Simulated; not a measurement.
System: C4H9N, charge 0, singlet. C4H9N (SMILES NC1CCC1).
B3LYP-D3(BJ)/def2-TZVP minimum from the program:
```xyz
14

C     -1.5398     0.2655     0.2709
C     -0.6234    -0.9815     0.2024
C      0.5971    -0.0373     0.2786
C     -0.3237     1.1240    -0.1576
N      1.7132    -0.3468    -0.6022
H     -1.8557     0.4849     1.2912
H     -2.4165     0.2798    -0.3747
H     -0.6644    -1.4556    -0.7791
H     -0.7297    -1.7420     0.9762
H      0.8911     0.1004     1.3288
H     -0.1838     2.0937     0.3203
H     -0.2801     1.2446    -1.2408
H      2.1797    -1.1960    -0.3002
H      2.4060     0.3942    -0.5721
```
Charge 0, spin multiplicity 1.

Wanted: enthalpy of formation at 298 K (by atomisation, with harmonic B3LYP-D3(BJ) thermal terms and the atoms' measured values of the G2/97 table; no spin-orbit terms), in kcal/mol. UHF or UKS for unpaired electrons; spin-orbit terms are left out. CBS(X,Y): correlation extrapolated as X^-3, Hartree-Fock from the larger set. The functionals are non-relativistic, so their misses hold any scalar relativity. '+ core + X2C': CCSD(T) terms for core correlation (cc-pwCVTZ) and scalar relativity (cc-pVTZ-DK).

Measured: 9.8 kcal/mol, 41.2 kJ/mol (CRC Handbook, as tabulated in the package chemicals); atomic spin-orbit terms, which the calculations lack, would raise the computed values.

Question: What does PBE/def2-TZVPD give here, and how do the other levels compare?

Answer: PBE gives -13.5 kcal/mol, 23.3 kcal/mol below it. Errors of the others: B3LYP/def2-TZVPD 11.1; wB97M-V/def2-TZVPD -1.7; CCSD(T)/CBS(cc-pVTZ,cc-pVQZ) + core + X2C 0.0 kcal/mol. Nearer than PBE: B3LYP/def2-TZVPD, wB97M-V/def2-TZVPD, CCSD(T)/CBS(cc-pVTZ,cc-pVQZ) + core + X2C.
